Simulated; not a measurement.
Species: Ac+. Configuration: [Rn] 7s1 7d1 (not the ground configuration). All-electron calculation, scalar-relativistic Kohn-Sham, PBEsol, spin-polarised, spherical densities, finite nucleus; open shells are filled with parallel spins first (spin-orbit coupling, left out, can overturn this in heavy ions); Fermi nuclear charge, rms radius 5.6697 fm. Program: a radial shooting solver on a logarithmic mesh with Libxc functionals.

Normalised radial functions P(r) = r R(r), r in bohr:

```
   r/bohr * 5d down (the largest magnitude, 1.17, reaches the edge; | marks zero)
 0.001317                             *
 0.001558                             *
 0.001843                             *
  0.00218                             *
 0.002579                             *
 0.003051                             *
 0.003609                             *
 0.004269                             *
  0.00505                             *
 0.006022                             *
 0.007124                             *
 0.008427                             *
 0.009969                             *
  0.01179                             *
  0.01395                             *
   0.0165                             |*
  0.01952                             |*
  0.02309                             | *
  0.02754                             | *
  0.03257                             |  *
  0.03853                             |   *
  0.04558                             |     *
  0.05392                             |      *
  0.06378                             |        *
  0.07545                             |         *
  0.08925                             |         *
   0.1056                             |         *
   0.1259                             |      *
   0.1489                             |  *
   0.1762                          *  |
   0.2084                    *        |
   0.2465                *            |
   0.2916              *              |
    0.345                 *           |
   0.4081                       *     |
   0.4827                             |   *
   0.5756                             |              *
   0.6809                             |                      *
   0.8055                             |                          *
   0.9529                             |                         *
    1.127                             |                     *
    1.333                             |               *
    1.577                             |         *
    1.866                             |     *
    2.207                             |  *
    2.632                             |*
    3.113                             *
    3.683                             *
    4.357                             *
    5.154                             *
    6.097                             *
    7.212                             *
    8.531                             *
    10.09                             *
    12.03                             *
    14.24                             *
    16.84                             *
    19.92                             *
    23.56                             *
```

5d down: eigenvalue -90.230 eV, 2 radial nodes at r = 0.163, 0.452 bohr, <r> = 0.961 bohr, 90 % of the charge inside 1.40 bohr.

Time and hardware: the run behind this took 0.45 s on one thread (processor not recorded).
